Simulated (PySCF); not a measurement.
# TDDFT excited states: C6H18Al2O2

(Me2Al-mu-OMe)2, C₆H₁₈Al₂O₂.
Bonds: Al1–C2, Al1–C3, Al1–O4, Al1–O9, O4–C5, O4–Al6, Al6–C7, Al6–C8, Al6–O9, O9–C10. Hydrogens: H11, H12, H13 on C2; H14, H15, H16 on C3; H17, H18, H19 on C5; H20, H21, H22 on C7; H23, H24, H25 on C8; H26, H27, H28 on C10.

The calculation used TDDFT B3LYP/def2-SVPD, vertical, gas phase, core orbitals frozen in the response (PySCF 2.14.0, density-fitted response routines). Isolated species at its PBE0-D3(BJ)/def2-SVP geometry (one conformer only).

```csv
state,E (eV),λ (nm),ν̃ (cm⁻¹),f,|μ| (D),"main configurations (H = HOMO, L = LUMO)"
S1,5.73,216.2,46250,0.072,1.82,H→L (98%)
S2,6.01,206.2,48500,0.0005,0.15,"H-1→L (88%), H→L+2 (12%)"
S3,6.20,199.9,50040,0.0000,0.02,H→L+1 (94%)
S4,6.45,192.2,52020,0.0000,0.02,"H→L+2 (87%), H-1→L (12%)"
S5,6.52,190.2,52580,0.0000,0.03,H-1→L+1 (92%)
S6,6.73,184.3,54270,0.063,1.57,H-1→L+2 (95%)
S7,6.88,180.2,55510,0.044,1.30,H-2→L (90%)
S8,6.97,178.0,56180,0.0003,0.10,H→L+3 (95%)
S9,7.17,172.9,57840,0.057,1.45,H→L+4 (93%)
S10,7.18,172.6,57930,0.0044,0.40,H→L+5 (87%)
S11,7.24,171.1,58430,0.0000,0.03,H-3→L (93%)
S12,7.27,170.4,58670,0.024,0.92,"H-1→L+3 (78%), H→L+7 (10%), H-2→L (8%)"
S13,7.42,167.1,59840,0.0000,0.03,"H-2→L+1 (84%), H→L+6 (8%)"
S14,7.44,166.7,59990,0.0002,0.08,"H→L+6 (64%), H-1→L+5 (13%), H-2→L+1 (10%)"
S15,7.49,165.5,60440,0.0000,0.01,H-1→L+4 (96%)
```

Triplets, Tamm–Dancoff:

```csv
state,E (eV),λ (nm),"main configurations (H = HOMO, L = LUMO)"
T1,5.60,221.3,H→L (94%)
T2,5.86,211.7,"H-1→L (79%), H→L+2 (18%)"
T3,6.10,203.1,H→L+1 (89%)
T4,6.40,193.8,H-1→L+1 (85%)
```

The lowest singlet lies at 5.73 eV (216 nm, ultraviolet) and is of moderate strength; its leading configuration is HOMO→LUMO (98%). The lowest level is also the most intense of those listed (f = 0.072). Löwdin shares by element: HOMO carbon 53% or more (atoms not listed hold the other 47%); LUMO aluminium 42%, carbon 9% or more (atoms not listed hold the other 49%). The listed states span 1.76 eV, and the widest gap between neighbours is 0.28 eV (S1 to S2). Weighted by f, the mean energy of these states is 6.64 eV. Orbital energies (eV): HOMO-3 -8.42, HOMO-2 -8.03, HOMO-1 -7.15, HOMO -6.83, LUMO -0.41, LUMO+1 0.21, LUMO+2 0.23. Singlets were solved by full linear response, triplets in the Tamm–Dancoff approximation.

Time and hardware: the TDDFT B3LYP/def2-SVPD run behind this (28 atoms in its input) took 90 s (wall time) on 2 threads of Intel Xeon 6975P-C, with a peak memory of 2.1 GiB. The host was shared with other jobs.
